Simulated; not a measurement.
Reactions of Cl3HSTi, SMILES `[SH][Ti]([Cl])([Cl])[Cl]`.

Calculated with an electronic-structure code (gas phase, PBE0-D4/def2-TZVP geometries, no zero-point term in ΔE). CCSD(T)/CBS is the MP2 limit (def2-TZVPP, def2-QZVPP) plus CCSD(T) − MP2 in def2-TZVPP, frozen cores. This one scheme is used for every species. DFT in def2-TZVPP. For Br, Se, Ti outer-core shells are correlated without core-valence functions, which leaves a few kJ/mol of doubt a bond. Scalar relativity is left out up to krypton. One conformer a species, not always the lowest.

```tsv
reaction	PBE0-D4 (eV)	ωB97M-V (eV)
`[SH][Ti]([Cl])([Cl])[Cl]` + `C[SeH]` → `C[Se][Ti]([Cl])([Cl])[Cl]` + H₂S	-0.15	-0.12
`[SH][Ti]([Cl])([Cl])[Cl]` + HCl → titanium tetrachloride + H₂S	-0.54	-0.57
`[SH][Ti]([Cl])([Cl])[Cl]` + NH₃ → `[NH2][Ti]([Cl])([Cl])[Cl]` + H₂S	0.20	0.11
`[SH][Ti]([Cl])([Cl])[Cl]` + `C[Se]CO` → `C[Se][Ti]([Cl])([Cl])[Cl]` + `OCS`	0.09	0.11
`[SH][Ti]([Cl])([Cl])[Cl]` + HBr → `[Cl][Ti]([Cl])([Cl])[Br]` + H₂S	-0.56	-0.56
```

Question: Give the CCSD(T)/CBS values in the same order. (Estimate.)

Answer: the program gave: -0.23, -0.53, 0.17, 0.04, -0.59 eV.

Largest T1 diagnostic: 0.026, for `[SH][Ti]([Cl])([Cl])[Cl]`, so its coupled-cluster energy is less sure.

Wall-clock times of runs on species here: PBE0-D4/def2-TZVP vibrational analysis (11 runs), 1.5 s to 3.7 min each. They ran on 2 to 4 threads of various AMD EPYC, Arm Neoverse and Intel Xeon processors (where recorded), plus one NVIDIA H100 GPU for one of the runs. Some shared hosts and GPUs; development build.
